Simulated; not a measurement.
`B[SiH](C)CF` + `C=C(S)[SiH2][SiH3]` → `C[SiH](S)CF` + `BC(=C)[SiH2][SiH3]`  (redistribution)

Isolated molecules relaxed with PBE0-D4/def2-TZVP; ΔE leaves out vibrations. CBS: MP2 limit from def2 TZ/QZ plus the TZ coupled-cluster correction, frozen cores. Each species was taken in one conformer, which may not be the lowest.

```csv
level,ΔE (kcal/mol)
MP2/def2-TZVPP,-37.4
SCS-MP2/def2-QZVPP,-37.0
```

(1) What does CCSD(T)/CBS give? (Estimate.)

Largest T1 diagnostic among the species: 0.013.

Results:

(1) Computed: -36.1 kcal/mol. The listed levels differ from it by -1.3, -0.9 kcal/mol.

From PBE to PBE0 (25 % exact exchange), in def2-TZVPP and without D4, ΔE moves by −1.6 kcal/mol. In def2-TZVPP, CCSD(T) changes the Hartree–Fock value by +3.1 kcal/mol (the triples alone add +0.2 kcal/mol) and MP2 changes it by +1.4 kcal/mol.

CCSD(T)/CBS has its own doubt, a few kJ/mol and more with outer-core shells, so smaller differences from it don't rank the levels.

Wall-clock times of runs on species here (12 to 14 atoms): PBE0-D4/def2-TZVPP single point (4 runs), 3.6 to 5.5 s each; CCSD(T)/def2-TZVPP single point (4 runs), 3.9 to 17 min each. They ran on 4 threads of Arm Neoverse V1 or Arm Neoverse V2. The hosts were shared, so the times are rough. The program was a development build.
